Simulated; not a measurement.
The same group exchange along the group F, Cl, Br.

Computed with an electronic-structure code on PBE0-D4/def2-TZVP structures; ΔE is electronic, products minus reactants. CCSD(T)/CBS is the MP2 limit (def2-TZVPP, def2-QZVPP) plus CCSD(T) − MP2 in def2-TZVPP, frozen cores. This one scheme is used for every species. Functionals use def2-TZVPP. For Br outer-core shells are correlated without core-valence functions, which leaves a few kJ/mol of doubt a bond. Scalar relativity is left out up to krypton. Each species was taken in one conformer, which may not be the lowest.

```tsv
reaction	B2PLYP (kJ/mol)	HF/CBS(def2) (kJ/mol)	CCSD(T)/CBS(def2) (kJ/mol)
`NCBF` + `CCN` → `BF` + `CCNCN`	56	52	54
`NCBCl` + `CCN` → `BCl` + `CCNCN`	56	49	56
`NCBBr` + `CCN` → `BBr` + `CCNCN`	57	48	57
```

Largest T1 diagnostic: 0.013, for `BF`.

Wall-clock times of runs on species here: CCSD(T)/def2-TZVPP single point (8 runs), 0.8 s to 14 min each. They ran on 2 to 4 threads of Arm Neoverse V1 or Arm Neoverse V2 (where recorded). Some shared hosts; development build.
